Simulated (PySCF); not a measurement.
BeCl₂ (SMILES [Cl][Be][Cl]), singlet, at a GFN2-xTB geometry (such geometries of metal compounds can be far from the true shape), with bond 3-1 at 2.4 times its length. Base run: PySCF with CASSCF(6,6)/def2-SVP.

Here is a job for PySCF.
```python
from pyscf import gto, scf, mcscf
import numpy

mol = gto.Mole()
mol.atom = '''
    Be    0.000000    0.000000    0.000000
    Cl    0.000000    0.000000    1.762967
    Cl    0.000000    0.000000   -4.231121
'''
mol.basis = 'def2-svp'
mol.charge = 0
mol.spin = 0
mol.verbose = 4
mol.build()

mf = scf.RHF(mol)
mf.kernel()
mc = mcscf.CASSCF(mf, 6, 6)
mc.fix_spin_(ss=0.0)
mc.kernel()
occ = numpy.linalg.eigvalsh(mc.fcisolver.make_rdm1(mc.ci, mc.ncas, mc.nelecas))[::-1]
ss = mc.fcisolver.spin_square(mc.ci, mc.ncas, mc.nelecas)[0]
print('natural occupations', occ.round(4), ' <S^2>', round(ss, 4))
```

Each row names what was changed in the base input (with any setting that the change needs).

```
change                                   ΔE vs base (kcal/mol)            natural occupations  <S^2> of the state        outcome
---------------------------------------  ---------------------  -----------------------------  ------------------  -------------
base                                                     0.000  1.99 1.99 1.31 0.69 0.01 0.01                0.00      converged
orbitals = fixed (CASCI)                                     …                              …                0.00      converged
fix_spin_ = off                                          0.000  1.99 1.99 1.31 0.69 0.01 0.01                0.00      converged
active space = 10 electrons, 8 orbitals                      -                              -                   -  not converged
active space = 2 electrons, 3 orbitals                    8.44                 1.29 0.71 0.00                0.00      converged
solver = newton                                          0.000  1.99 1.99 1.31 0.69 0.01 0.01                0.00      converged
active space = 6 electrons, 4 orbitals                    8.48            2.00 2.00 1.28 0.72                0.00      converged
conv_tol = 1e-5                                          0.000  1.99 1.99 1.31 0.69 0.01 0.01                0.00      converged
state_average = 2 states                                     …                              -                   -      converged
correction = SC-NEVPT2                                  -161.9  1.99 1.99 1.31 0.69 0.01 0.01                0.00      converged
active space = 6 electrons, 7 orbitals                       -                              -                   -  not converged
```

**Question.** Fill in the missing entries.

**Answer.** 
- orbitals = fixed (CASCI), ΔE vs base (kcal/mol): 23.02
- orbitals = fixed (CASCI), natural occupations: 2.00 2.00 1.42 0.58 0.00 0.00
- state_average = 2 states, ΔE vs base (kcal/mol): -7.26

Active orbitals are taken around the Fermi level unless the row says otherwise; CASSCF can end in different local minima, and two programs can end on different orbitals. State-averaged rows give the lowest state. Here that state lies below the base, so the base run is not the lowest CASSCF(6,6) solution: the negative ΔE comes from ending on different orbitals, not from averaging itself, which cannot go below the best state-specific energy.
